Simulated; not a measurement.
Reactions of `C[SiH]1[SiH2]C1Cl`.

Calculated with an electronic-structure code (gas phase, PBE0-D4/def2-TZVP geometries, no zero-point term in ΔE). CCSD(T)/CBS is the MP2 limit (def2-TZVPP, def2-QZVPP) plus CCSD(T) − MP2 in def2-TZVPP, frozen cores. This one scheme is used for every species, atoms too. Functionals use def2-TZVPP. No spin–orbit coupling; open shells (•) take unrestricted orbitals. Spin–orbit coupling would lower the free atoms: a little for C, Cl, Si. def2 core potentials past Kr. For Sn outer-core shells are correlated without core-valence functions, so the limit isn't a true one: a few kJ/mol of doubt a bond, and 10 to 20 or more in all where bonds break to atoms. Each species was taken in one conformer, which may not be the lowest. Close contacts that the SMILES don't draw, and that count in the energies: H···Si 1.62 Å in `C[Si@H]1[SiH2][C@H]1Cl`; H···Si 1.61 Å in `ClC1[SiH2][SiH2]1`; H···Si 1.62 Å in `C[Si@H]1[SiH2][C@H]1F`.

```json
{"reaction": "`C[Si@H]1[SiH2][C@H]1Cl` → 2 C• + Cl• + 7 H• + 2 Si•", "ωB97X-V (kJ/mol)": "4023", "B2PLYP (kJ/mol)": "3939", "HF/CBS(def2) (kJ/mol)": "2937"}
{"reaction": "`C[Si@H]1[SiH2][C@H]1Cl` + `C[SiH](O)Cl` → `CO[SiH](C)Cl` + `ClC1[SiH2][SiH2]1`", "ωB97X-V (kJ/mol)": "101", "B2PLYP (kJ/mol)": "102", "HF/CBS(def2) (kJ/mol)": "91"}
{"reaction": "`C[Si@H]1[SiH2][C@H]1Cl` → `ClC1C[SiH2][SiH2]1`", "ωB97X-V (kJ/mol)": "-69", "B2PLYP (kJ/mol)": "-56", "HF/CBS(def2) (kJ/mol)": "-77"}
{"reaction": "`C[Si@H]1[SiH2][C@H]1Cl` + `[OH][SnH3]` → `C[O][SnH3]` + `ClC1[SiH2][SiH2]1`", "ωB97X-V (kJ/mol)": "105", "B2PLYP (kJ/mol)": "106", "HF/CBS(def2) (kJ/mol)": "96"}
{"reaction": "`C[Si@H]1[SiH2][C@H]1Cl` + H₂ → `ClC1[SiH2][SiH2]1` + CH₄", "ωB97X-V (kJ/mol)": "-17", "B2PLYP (kJ/mol)": "-22", "HF/CBS(def2) (kJ/mol)": "-39"}
{"reaction": "`C[Si@H]1[SiH2][C@H]1Cl` → `ClC1[SiH2][SiH2]1` + `[CH2]` (triplet)", "ωB97X-V (kJ/mol)": "498", "B2PLYP (kJ/mol)": "477", "HF/CBS(def2) (kJ/mol)": "336"}
{"reaction": "`C[Si@H]1[SiH2][C@H]1Cl` + H–F → `C[Si@H]1[SiH2][C@H]1F` + HCl", "ωB97X-V (kJ/mol)": "36", "B2PLYP (kJ/mol)": "38", "HF/CBS(def2) (kJ/mol)": "30"}
{"reaction": "`C[Si@H]1[SiH2][C@H]1Cl` → `C=C[SiH2][SiH2]Cl`", "ωB97X-V (kJ/mol)": "-179", "B2PLYP (kJ/mol)": "-186", "HF/CBS(def2) (kJ/mol)": "-241"}
```

Give the CCSD(T)/CBS values in the same order. (Estimate.)

The calculation gave: 4004, 107, -59, 111, -15, 488, 52, -179 kJ/mol.

Largest T1 diagnostic: 0.015, for `C[Si@H]1[SiH2][C@H]1F`.

Wall times of runs on species here (2 to 12 atoms): PBE0-D4/def2-TZVPP single point (14 runs), 0.05 to 5 s each; CCSD(T)/def2-QZVPP single point (6 runs), 0.15 s to 1.9 min each; wB97X-V/def2-TZVPP single point (14 runs), 0.15 to 14 s each; MP2/def2-QZVPP single point (8 runs), 9 to 52 s each; PBE0-D4/def2-TZVP vibrational analysis (12 runs), 0.15 s to 3.6 min each; CCSD(T)/def2-TZVPP single point (14 runs), 0.1 s to 4.4 min each. They ran on 2 to 4 threads of various AMD EPYC and Arm Neoverse processors (where recorded). Some hosts were shared, so the times are rough. The program was a development build.
